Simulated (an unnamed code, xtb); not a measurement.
C3H5Br: which of two isomers lies lower

Structure X: `C/C=C\Br`, a singlet. Structure Y: `C/C=C/Br`, a singlet. Both are isolated molecules in the gas phase, relaxed with B3LYP/6-31G*.

Energies in hartree; the thermal terms are from B3LYP/6-31G* harmonic frequencies (ideal gas, rigid rotor, one conformer each, 400 K, 1 atm) and include the zero-point energy:

```
                               X            Y
E, CCSD(T)/def2-SVP  −2689.206151  −2689.205749
    E, MP2/def2-SVP  −2689.148983  −2689.148432
  E, MP2/def2-TZVPP  −2689.729320  −2689.728445
  zero-point energy      0.070798      0.070697
       H(400 K) − E      0.080109      0.080120
       G(400 K) − E      0.028909      0.029229
```

Task: Correct the CCSD(T) difference for the basis set by the MP2 change, then work out ΔE, ΔE₀, ΔH and ΔG for X → Y in kJ/mol (1 Eh = 2625.50 kJ/mol) and the equilibrium ratio [Y]/[X].

Result: 1. Differences Y − X: CCSD(T) +0.000402, MP2 in the small set +0.000551, MP2 in the large set +0.000875 Eh.
2. ΔE = +0.000402 + (+0.000875 − (+0.000551)) = +0.000726 Eh = +1.91 kJ/mol.
3. ΔE₀ = ΔE + ΔZPE = +0.000726 + (−0.000101) Eh = +1.64 kJ/mol.
4. ΔH = ΔE + (+0.000011) Eh = +1.93 kJ/mol.
5. ΔG = ΔE + (+0.000320) Eh = +2.75 kJ/mol, so ΔS = (ΔH − ΔG)/T = −2.0 J/(mol K).
6. kT = 1.2667 mEh, so K = [Y]/[X] = exp(−ΔG/kT) = exp(−0.83) ≈ 0.44.

The two are too close for this level to say which is favoured. An error of 4 kJ/mol in ΔG would change K by a factor of 3.3. Mirror images and further conformers aren't counted.

As drawn, both hold the same kinds of bond in the same numbers.

Other levels gave ΔE = −1.1 (GFN2-xTB); −0.7 (HF/STO-3G, GFN2-xTB geometries); +3.8 (r2SCAN-D4/def2-SVP, GFN2-xTB geometries); +0.2 (B3LYP/6-31G*); +0.3 (HF/def2-SVP); +1.4 (MP2/def2-SVP); +1.1 (CCSD(T)/def2-SVP) kJ/mol. The correlated steps freeze 12 core orbitals; the filled d shell of Br is correlated, in a basis made for valence electrons. Programs: unnamed code, xtb 6.7.1.

Wall times with 9 atoms in the input: unnamed code (12 runs), 0.94 s to 7.1 min each. They ran on one thread of AMD EPYC (Zen 3). Each time covers all that its run computed. The hosts were shared, so the times are rough. The unnamed code was a development build.
